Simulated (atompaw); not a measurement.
**Building the PAW (atompaw) potential for molybdenum (PBE, scalar-relativistic).**

```json
{
 "Element": "Mo (Z = 42)",
 "Generator": "atompaw 4.2.0.5",
 "Type": "PAW",
 "Functional": "PBE",
 "Relativity": "scalar-relativistic",
 "Frozen core": "[Kr]",
 "Valence charge": "6",
 "Reference configuration": "4d5 5s0.5 5p0 (charge +0.5)",
 "Partial waves": "5s (bound): rc 2.65 bohr; 5s channel at 4.6 Ry: rc 3.00 bohr; 5p (bound, empty): rc 3.00 bohr; 5p channel at 1.8 Ry: rc 3.00 bohr; 4d (bound): rc 2.75 bohr; 4d channel at 4.1 Ry: rc 3.00 bohr; 4f channel at 0.5 Ry: rc 3.00 bohr",
 "Local potential": "bessel scheme, radius 2.10 bohr",
 "Core correction": "smooth core density matched at 2.85 bohr",
 "Augmentation charge": "sinc compensation charge, radius 2.95 bohr; PAW radius 3.00 bohr; waves and projectors: modrrkj vanderbiltortho"
}
```

Question: Does this generation succeed?

Answer: No. atompaw 4.2.0.5 stopped with "atompaw: The overlap operator has at least one negative eigenvalue!": the overlap operator built from these waves and projectors is not positive definite.

The atompaw run behind this lasted 4.2 s of wall time on one thread (processor not recorded).
